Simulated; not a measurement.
Results of a calculation; reference values are marked as such.
Valence configurations of Md2+ (all share [Rn]). Code: a radial shooting solver on a logarithmic mesh with Libxc functionals. Model: scalar-relativistic Kohn-Sham, BLYP, spin-unpolarised, spherical densities, point nucleus. Energies are relative to 5f13; eigenvalues in eV.

| valence | E (eV) | e(5f) | e(6d) | e(7p) | e(7s) |
|---|---|---|---|---|---|
| 5f13 | 0.000 | -20.160 | - | - | - |
| 5f12 7s1 | 6.229 | -26.457 | - | - | -17.939 |
| 5f12 6d1 | 8.716 | -24.909 | -14.614 | - | - |
| 5f11 7p2 | 31.949 | -36.588 | - | -14.015 | - |
| 5f11 7s2 | 17.345 | -33.247 | - | - | -19.589 |
| 5f12.5 7s0.5 | 2.539 | -23.234 | - | - | -17.094 |
| 5f12 6d0.5 7s0.5 | 7.438 | -25.665 | -15.091 | - | -17.585 |
| 5f11 6d2 | 20.781 | -29.781 | -16.042 | - | - |
| 5f11 7s1 7p1 | 24.524 | -34.945 | - | -13.298 | -20.604 |
| 5f11.5 7p1.5 | 21.495 | -32.346 | - | -13.218 | - |

NIST lists [Rn] 5f13 as the ground configuration; this level of theory agrees among the configurations tried. The energies are those of spherical spin-averaged densities, not of single terms.

Cost: 10 timed runs behind this took 0.23 to 0.26 s of wall time each (median 0.24 s), on one thread (processor not recorded).
